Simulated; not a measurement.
The numbers below are computed, except where a source is named.
Ir I, configuration [Xe] 4f14 5d7 6s1.5 6d0.5 (fractional occupations, a model configuration).

Code: a radial shooting solver on a logarithmic mesh with Libxc functionals. Model: non-relativistic Kohn-Sham, PBE, spin-polarised, spherical densities, point nucleus; open shells are filled with parallel spins first (spin-orbit coupling, left out, can overturn this in heavy ions); relativity is left out, which matters for an element this heavy.

Energy parts (eV):
| part | energy |
|---|---|
| total | -457415.76 |
| kinetic | 457301.82 |
| electron-nucleus | -1089055.30 |
| Hartree | 183247.65 |
| exchange-correlation | -8909.93 |

Orbitals (lengths in bohr, moments of r in powers of bohr; <r^-3> diverges for s and p1/2; r(90%) holds 90 % of the orbital's charge):
| orbital | occ. | eigenvalue (eV) | r(90%) | <r^-3> |
|---|---|---|---|---|
| 1s up | 1 | -69271.55 | 0.0349 | - |
| 1s down | 1 | -69271.55 | 0.0349 | - |
| 2s up | 1 | -11496.48 | 0.127 | - |
| 2s down | 1 | -11496.27 | 0.127 | - |
| 2p up | 3 | -11040.19 | 0.113 | 16080 |
| 2p down | 3 | -11040.03 | 0.113 | 16080 |
| 3s up | 1 | -2668.559 | 0.306 | - |
| 3s down | 1 | -2668.477 | 0.306 | - |
| 3p up | 3 | -2454.899 | 0.298 | 3478 |
| 3p down | 3 | -2454.814 | 0.298 | 3478 |
| 3d up | 5 | -2056.470 | 0.270 | 617.1 |
| 3d down | 5 | -2056.328 | 0.270 | 617.1 |
| 4s up | 1 | -555.8659 | 0.665 | - |
| 4s down | 1 | -555.7010 | 0.665 | - |
| 4p up | 3 | -464.8305 | 0.680 | 807.9 |
| 4p down | 3 | -464.6546 | 0.680 | 807.7 |
| 4d up | 5 | -298.0492 | 0.717 | 125.6 |
| 4d down | 5 | -297.8353 | 0.717 | 125.6 |
| 5s up | 1 | -82.2590 | 1.55 | - |
| 5s down | 1 | -80.5666 | 1.54 | - |
| 4f up | 7 | -76.7353 | 0.843 | 26.06 |
| 4f down | 7 | -76.4235 | 0.839 | 26.13 |
| 5p up | 3 | -54.4231 | 1.72 | 127.7 |
| 5p down | 3 | -52.5651 | 1.71 | 129.6 |
| 5d up | 5 | -12.3289 | 2.55 | 10.83 |
| 5d down | 2 | -10.3141 | 2.60 | 10.78 |
| 6s up | 1 | -7.5722 | 4.57 | - |
| 6s down | 0.5 | -6.4357 | 4.79 | - |
| 6d up | 0.5 | -0.4908 | 20.2 | 0.03212 |

The highest occupied level is 6d up at -0.491 eV. Summed over all electrons, <r^2> = 169.0 bohr^2, which gives a Langevin (diamagnetic) susceptibility term of -134 x 10^-6 cm^3/mol. Virial ratio -V/T = 2.00025. The electron density at the nucleus is 3.273e+05 e/bohr^3.

The run behind this needed 0.68 s on one thread of Arm Neoverse N1. The host was shared with other jobs.
